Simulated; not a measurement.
Isoelectronic series with 27 electrons, each ion in its NIST ground configuration. Calculated with a radial shooting solver on a logarithmic mesh with Libxc functionals: scalar-relativistic Kohn-Sham, PBE, spin-polarised, spherical densities, finite nucleus; open shells are filled with parallel spins first (spin-orbit coupling, left out, can overturn this in heavy ions); Fermi nuclear charge, rms radius of each element as measured or else 0.836 A^(1/3) + 0.57 fm. Total energies (hartree) and mean radii <r> (bohr):

ion    configuration  E (hartree)  3d down   3d up  3p down   3p up
U65+        [Ar] 3d9  -24044.0282   0.1329  0.1328   0.1473  0.1472
Bk70+       [Ar] 3d9  -27268.8940   0.1244  0.1243   0.1375  0.1374
No75+       [Ar] 3d9  -30785.6957   0.1169  0.1168   0.1287  0.1287
Bh80+       [Ar] 3d9  -34627.6687   0.1101  0.1101   0.1208  0.1208

Run times: 4 timed runs behind this needed 0.15 s of wall time each, on one thread (processor not recorded).
